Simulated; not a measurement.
Minus the highest occupied eigenvalue as an estimate of the ionisation energy, Lu60+ to Lu70+. The LB94 potential has the -1/r tail that LDA and GGA lack but no energy functional. All-electron calculation, scalar-relativistic Kohn-Sham, LB94 model potential, spin-polarised, spherical densities, finite nucleus; open shells are filled with parallel spins first (spin-orbit coupling, left out, can overturn this in heavy ions); Fermi nuclear charge, rms radius 5.37 fm. Program: a radial shooting solver on a logarithmic mesh with Libxc functionals.

species  configuration     HOMO  -e(HOMO) (eV)  <r> (bohr)  IE, NIST (eV)    kind
Lu60+         [Ne] 3s1    3s up         6480.7       0.192           6452  theory
Lu61+             [Ne]       2p        14531.6      0.0715          14228  theory
Lu62+     [He] 2s2 2p5  2p down        14850.7      0.0710          14542  theory
Lu63+     [He] 2s2 2p4  2p down        15167.9      0.0706          14890  theory
Lu64+     [He] 2s2 2p3    2p up        15564.6      0.0701          15211  theory
Lu65+     [He] 2s2 2p2    2p up        15893.3      0.0696          16730  theory
Lu66+     [He] 2s2 2p1    2p up        16220.0      0.0692          17120  theory
Lu67+         [He] 2s2       2s        17637.4      0.0783          17610  theory
Lu68+         [He] 2s1    2s up        17952.0      0.0780        17928.1  theory
Lu69+             [He]       1s          72406      0.0192        72322.9  theory
Lu70+              1s1    1s up          73748      0.0191        73804.4  theory

Reference values: NIST Atomic Spectra Database (exp. = measured, semi-emp. = semi-empirical, theory = theoretical value adopted there). Open shells are spherical and high-spin; term and fine-structure splittings are not resolved. Spin-orbit splitting is averaged out at the scalar-relativistic level.

Timing: 11 timed runs behind this took 0.03 to 0.08 s of wall time each (median 0.07 s), on one thread (processor not recorded).
